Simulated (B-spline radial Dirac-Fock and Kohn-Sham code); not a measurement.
# Magnetic form factor of the 5f shell of Es⁺

System: the Es⁺ ion, configuration [Rn] 5f11 7p1 (an excited configuration).

Calculated with a B-spline atomic structure program, using Dirac-Fock densities. ⟨j_K⟩ is the integral of the 5f radial density with the spherical Bessel function j_K(4πsr), s = sin θ/λ.

```csv
s (Å⁻¹),⟨j0⟩,⟨j2⟩,⟨j4⟩,⟨j6⟩
0,1.0000,0.0000,0.0000,0.0000
0.05,0.9716,0.0113,0.0001,0.0000
0.1,0.8926,0.0416,0.0010,0.0000
0.15,0.7782,0.0827,0.0042,0.0002
0.2,0.6467,0.1252,0.0109,0.0008
0.25,0.5137,0.1620,0.0209,0.0023
0.3,0.3905,0.1890,0.0336,0.0049
0.35,0.2831,0.2050,0.0475,0.0087
0.4,0.1942,0.2104,0.0615,0.0135
0.45,0.1238,0.2068,0.0743,0.0192
0.5,0.0705,0.1962,0.0854,0.0255
0.6,0.0060,0.1619,0.1004,0.0382
0.7,-0.0187,0.1209,0.1053,0.0497
0.8,-0.0206,0.0821,0.1017,0.0583
0.9,-0.0117,0.0500,0.0919,0.0635
1,0.0002,0.0262,0.0786,0.0653
1.1,0.0110,0.0103,0.0639,0.0639
1.2,0.0190,0.0010,0.0495,0.0602
1.4,0.0255,-0.0042,0.0253,0.0482
1.6,0.0229,-0.0005,0.0096,0.0343
```

Radial moments of the shell: ⟨r²⟩ = 1.569, ⟨r⁴⟩ = 5.446, ⟨r⁶⟩ = 39.44 in powers of bohr.
